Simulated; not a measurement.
Reactions of acetic acid, C2H4O2.

Gas-phase electronic energies from the program, PBE0-D4/def2-TZVP geometries. CBS: MP2 limit from def2 TZ/QZ plus the TZ coupled-cluster correction, frozen cores. This one scheme is used for every species. For Ge outer-core shells are correlated without core-valence functions, which leaves a few kJ/mol of doubt a bond. Scalar relativity is left out up to krypton. Each species was taken in one conformer, which may not be the lowest.

Task: Order these by ΔE at CCSD(T)/CBS, lowest first. (An estimate is asked.)
A. acetic acid + `C[O][Ge][OH]` → `C[O][Ge][O]C` + `O=CO`
B. acetic acid + `O[SiH2][SiH3]` → `O=C(O)O[SiH2][SiH3]` + CH₄
C. acetic acid + `C#CN` → `C#CNC(C)=O` + H₂O
D. acetic acid + CH₃SH → `CSC(=O)O` + CH₄
E. acetic acid + `OBCl` → `CC(=O)OBCl` + H₂O

Result: B (-19.6 kJ/mol), D (-5.3 kJ/mol), C (+6.1 kJ/mol), E (+36.8 kJ/mol), A (+87.5 kJ/mol).

Largest T1 diagnostic: 0.016, for `O=CO`.

Wall-clock times of runs on species here: PBE0-D4/def2-TZVP vibrational analysis (11 runs), 0.8 s to 3.2 min each. They ran on 2 to 4 threads of various AMD EPYC, Arm Neoverse and Intel Xeon processors (where recorded). Some shared hosts; development build.
